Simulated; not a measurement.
Values are calculated unless marked as measured or tabulated.
The thorium ion Th3+, configuration [Xe] 4f14 5d(up 5, down 4) 5f1 6s2 6p6 6d1 (not the ground configuration). Code: a radial shooting solver on a logarithmic mesh with Libxc functionals. Model: non-relativistic Kohn-Sham, PBE, spin-polarised, spherical densities, point nucleus; open shells are filled with parallel spins first (spin-orbit coupling, left out, can overturn this in heavy ions); relativity is left out, which matters for an element this heavy.

Unscreened Slater integrals over Kohn-Sham orbitals (cm^-1). They are taken over the spin-up orbitals.

\begin{tabular}{lr}
integral & value \\ \hline
F0(6d,6d) & 80727 \\
F2(6d,6d) & 43914 \\
F4(6d,6d) & 29815 \\
F0(6d,5f) & 97186 \\
F2(6d,5f) & 35026 \\
F4(6d,5f) & 19232 \\
G1(6d,5f) & 18693 \\
G3(6d,5f) & 14958 \\
G5(6d,5f) & 11569 \\
F0(6d,6p) & 90002 \\
F2(6d,6p) & 46168 \\
G1(6d,6p) & 53774 \\
G3(6d,6p) & 34073 \\
F0(6d,6s) & 92666 \\
G2(6d,6s) & 36413 \\
F0(5f,5f) & 151770 \\
F2(5f,5f) & 76546 \\
F4(5f,5f) & 50164 \\
F6(5f,5f) & 36869 \\
F0(5f,6p) & 119260 \\
F2(5f,6p) & 52654 \\
G2(5f,6p) & 32516 \\
G4(5f,6p) & 24609 \\
F0(5f,6s) & 127970 \\
G3(5f,6s) & 34388 \\
F0(6p,6p) & 105150 \\
F2(6p,6p) & 58015 \\
F0(6p,6s) & 110120 \\
G1(6p,6s) & 75974 \\
F0(6s,6s) & 116160 \\
\end{tabular}

Derived for the open shells (J is the average intra-shell exchange parameter used in DFT+U). 5f: F4/F2 = 0.655, F6/F2 = 0.482, J = (286 F2 + 195 F4 + 250 F6)/6435 = 6355 cm^-1. 6d: Racah B = F2/49 - 5 F4/441 = 558.2 cm^-1, C = 35 F4/441 = 2366 cm^-1, C/B = 4.24, F4/F2 = 0.679, J = (F2 + F4)/14 = 5266 cm^-1.

Run time: the run behind this took 0.35 s of wall time on one thread of Arm Neoverse N1. The host was shared, so the time is rough.
